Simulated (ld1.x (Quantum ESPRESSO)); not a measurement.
**Tl (Z = 81): TM pseudisation with PBEsol, scalar-relativistic reference atom.**

ld1.x (Quantum ESPRESSO) 7.5 input, shortened:

```
&input
   title='Tl', zed=81., rel=1, dft='PBESOL', iswitch=3,
   config='[Xe] 4f14 5d10 6s2 6p1'
 /
 &inputp
   pseudotype=2, tm=.true., lloc=1,
   nlcc=.true., new_core_ps=.true., rcore=1.00
 /
3
6S  1  0   2.00   0.00  1.75  1.75  0.0
5D  3  2  10.00   0.00  1.80  1.80  0.0
5P  2  1   6.00   0.00  0.95  0.95  0.0
 &test
   configts(1)='5p6 5d10 6s2 6p1'
 /
```

Occupied shells without a wave of their own: 6p. They enter only through the test configuration that unscreens the potential, and ld1.x also counts them in the model core charge.

All-electron outer shells of the reference configuration (PBEsol, scalar-relativistic, ld1.x):

```tsv
shell	level (eV)	outermost node (bohr)	outermost maximum (bohr)
5s	-131.04	0.46	0.80
4f	-114.08	–	0.36
5p	-76.09	0.50	0.90
5d	-15.48	0.53	1.11
6s	-9.60	1.04	2.08
6p	-2.36	1.23	2.91
```

Task: Does the generator finish with these settings?

Result: No. ld1.x (Quantum ESPRESSO) 7.5 stopped with "run_pseudo: Errors in PS-KS equation": the pseudo-atom solver did not find the valence states with the expected number of nodes, which is the usual sign of a ghost state. Before that it printed "Warning: n=1, l=0 expected 0 nodes, found 1".

Cost: the calculation behind this lasted 0.6 s of wall time on one thread (processor not recorded).
